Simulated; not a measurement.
`C[SiH2][SiH](O)Cl` → `C[SiH2]O` + `[SiH]Cl`  (silylene formation by 1,1-elimination)

Gas-phase electronic energies from the program, PBE0-D4/def2-TZVP geometries. CCSD(T)/CBS is the MP2 limit (def2-TZVPP, def2-QZVPP) plus CCSD(T) − MP2 in def2-TZVPP, frozen cores. This one scheme is used for every species. Functionals use def2-TZVPP. HSE06 is defined as in plane-wave codes. Each species was taken in one conformer, which may not be the lowest.

| species | HSE06-D4 energy (Eh) |
| --- | --- |
| `C[SiH2][SiH](O)Cl` | -1156.37634 |
| `C[SiH2]O` | -406.27798 |
| `[SiH]Cl` | -750.01433 |

Problem. Work out ΔE.

Solution. ΔE = (-406.27798) + (-750.01433) − (-1156.37634) = 0.08403 Eh = +220.6 kJ/mol. CCSD(T)/CBS gives +202.9 kJ/mol.

Largest T1 diagnostic among the species: 0.013.

In def2-TZVPP, CCSD(T) changes the Hartree–Fock value by +17.7 kJ/mol (the triples alone add +3.9 kJ/mol) and MP2 changes it by +31.2 kJ/mol. At CCSD(T), def2-SVP lies −13.8 kJ/mol from the extrapolated value and def2-TZVPP −5.9 kJ/mol. The D4 term adds +18.5 kJ/mol with B3LYP and +10.5 kJ/mol with PBE0; it sums over pairs of atoms, weighted by their polarisabilities, and B3LYP, whose exchange is more repulsive, gets the larger term.

B3LYP here is the variant with VWN-RPA as its local correlation; programs differ in this.

Wall-clock times of runs on species here (3 to 12 atoms): PBE0-D4/def2-TZVPP single point (3 runs), 0.91 to 4.5 s each; PBE0-D4/def2-TZVP vibrational analysis (3 runs), 11 s to 3.2 min each. They ran on 2 to 4 threads of Arm Neoverse V2 (where recorded). Some hosts were shared, so the times are rough. The program was a development build.
